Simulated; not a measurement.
`[SiH3][O][Zn][Cl]` + HBr → `[Cl][Zn][Br]` + `O[SiH3]` at 700 K and 1 bar (ligand exchange at a Zn–O bond).

Calculated with an electronic-structure code (gas phase, PBE0-D4/def2-TZVP geometries, no zero-point term in ΔE). CCSD(T)/CBS adds triple-zeta CCSD(T) − MP2 to the extrapolated MP2 energy (def2 sets, frozen cores). For Br outer-core shells are correlated without core-valence functions, which leaves a few kJ/mol of doubt a bond. Scalar relativity is left out up to krypton. One conformer a species, not always the lowest.

```json
{"species": "`[SiH3][O][Zn][Cl]`", "CCSD(T)/CBS energy (Eh)": "-2604.33020", "H − E (kJ/mol)": "144.1", "S (J/(mol·K))": "455.4"}
{"species": "HBr", "CCSD(T)/CBS energy (Eh)": "-2573.91920", "H − E (kJ/mol)": "36.5", "S (J/(mol·K))": "223.7"}
{"species": "`[Cl][Zn][Br]`", "CCSD(T)/CBS energy (Eh)": "-4811.59312", "H − E (kJ/mol)": "44.3", "S (J/(mol·K))": "345.5"}
{"species": "`O[SiH3]`", "CCSD(T)/CBS energy (Eh)": "-366.69042", "H − E (kJ/mol)": "144.6", "S (J/(mol·K))": "321.7"}
```

H − E and S are ideal-gas, rigid-rotor, harmonic terms from PBE0-D4/def2-TZVP, for one conformer and one mirror image of each species. 1 Eh = 2625.50 kJ/mol, R = 8.31446 J/(mol·K).

Task: By hand: ΔE, ΔH, ΔS and ΔG.

Result: ΔE = (-4811.59312) + (-366.69042) − (-2604.33020) − (-2573.91920) = -0.03414 Eh = -89.6 kJ/mol. Δ(H − E) = 44.3 + 144.6 − 144.1 − 36.5 = 8.3, so ΔH = -81.3 kJ/mol. ΔS = 345.5 + 321.7 − 455.4 − 223.7 = -11.9 J/(mol·K). ΔG = -81.3 − 700 × (-11.9)/1000 = -73.0 kJ/mol.

Task: By hand: the equilibrium constant, and the temperature at which ΔG would vanish if ΔH and ΔS stayed fixed.

Result: log₁₀ K = −ΔG/(RT ln 10) = 5.4. ΔG = 0 at ΔH/ΔS = 6832 K, far beyond where these terms or the molecules hold.

The number of gas molecules stays the same, so ΔS is small and ΔH decides. A doubt of 5 kJ/mol in ΔE shifts log₁₀ K by 0.4 here. Other conformers and mirror images would add mixing entropy, several J/(mol·K) or more a flexible species. Modes under 60 cm⁻¹, often nearly free rotors, make the harmonic entropy too high. These are equilibria of isolated gas molecules and say nothing of rates. Largest T1 diagnostic: 0.015 (customary marks: 0.02 for closed shells, 0.045 for open ones).

Wall times of runs on species here (2 to 7 atoms): PBE0-D4/def2-TZVP relaxation (4 runs), 2.5 to 40 s each; PBE0-D4/def2-TZVP vibrational analysis (4 runs), 3.5 to 87 s each. They ran on 2 to 4 threads of various AMD EPYC and Arm Neoverse processors (where recorded). Some hosts were shared with other jobs. The program was a development build.
